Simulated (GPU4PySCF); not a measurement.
C₆HCuF₆O₃, SMILES C(F)(F)(F)C1C=C([O][Cu](<-[C-]#[O+])<-[O]=1)C(F)(F)F, multiplicity 1.

Coordinates come from a B3LYP-D3(BJ)/def2-TZVP optimisation. The spin state was assumed, not searched. The isomer is the one that the SMILES or the coordinates give; other isomers of the formula were not compared. One conformer was computed; it need not be the lowest.

The numbers are results of r2SCAN/def2-TZVPD in GPU4PySCF, not measurements.

Isolated molecule, no solvent.

| Quantity | Value |
|---|---|
| total energy | -2694.56530 hartree |
| highest occupied level | -6.59 eV |
| lowest empty level | -3.44 eV |
| orbital gap | 3.15 eV |
| dipole moment | 2.41 D |
| quadrupole, principal values (traceless, Buckingham form, about the centre of nuclear charge) | -15.41, 4.76, 10.65 D·Å |
| mean static polarisability | 115.8 bohr³ (17.16 Å³) |
| polarisability, principal values | 74.5, 121.9, 151.0 bohr³ |
